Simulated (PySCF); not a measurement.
**Computed properties of C7H7IrO4, SMILES [O+]#[C-]->[Ir]1(<-[C-]#[O+])[O]C(=CC(=[O]->1)C)C, multiplicity 1**

Ir(acac)(CO)2 (C₇H₇IrO₄), SMILES CC1=CC(C)=[O]->[Ir](<-[C-]#[O+])(<-[C-]#[O+])[O]1, multiplicity 1. Coordinates come from a B3LYP-D3(BJ)/def2-SVP optimisation. The multiplicity is an assumed one; no other spin state was optimised. The isomer is the one that the SMILES or the coordinates give; other isomers of the formula were not compared. The def2 effective core potentials stand for the cores of Ir; spin–orbit coupling is left out. One conformer was computed; it need not be the lowest. All values are computed for the isolated molecule unless a solvent is named; none is compared with measurement here.

**Structure.** The optimised structure has C2v symmetry. All 51 harmonic modes at B3LYP-D3(BJ)/def2-SVP (PySCF) are real, so it is a minimum. With heavy atoms numbered as in [Ir:1]1(<-[O:7]=[C:5]([CH:4]=[C:3]([CH3:2])[O:8]1)[CH3:6])(<-[C-:17]#[O+:16])<-[C-:19]#[O+:18], the shortest bond between them is O16–C17 at 1.149 Å and the longest Ir1–O8 at 2.061 Å.

**Vibrations.** The strongest infrared lines (harmonic, unscaled, degenerate partners summed) lie at 2106 cm⁻¹ (950 km/mol, C 61 %, O 39 %), 2168 cm⁻¹ (764 km/mol, C 62 %, O 38 %), 1641 cm⁻¹ (540 km/mol, C 73 %, O 23 %). The softest mode is at 55 cm⁻¹ and the zero-point energy is 82.0 kcal/mol.

**Electronic structure.** r2SCAN/def2-SVP (PySCF) places the frontier levels at -5.79 and -2.36 eV, a gap of 3.43 eV, and gives a dipole moment of 4.08 D and a mean polarisability of 128.5 bohr³. PBE/def2-SVP (PySCF) at the same geometry gives -5.46 and -2.45 eV, so its gap is 0.42 eV narrower. An orbital gap is neither the optical nor the fundamental gap.

**Excitations.** TDA-B3LYP/def2-SVP (PySCF) has S1 at 3.76 eV (330 nm, f = 0.000, dark); the most intense of the 6 singlets computed lies at 4.00 eV (f = 0.05). T1 (TDA) is at 3.23 eV, below S1. TDA-PBE/def2-SVP (PySCF) puts S1 at 3.01 eV. With TDA-B3LYP no vertical singlet excitation falls in the visible range (under 3.1 eV); with TDA-PBE the dark S1 does.
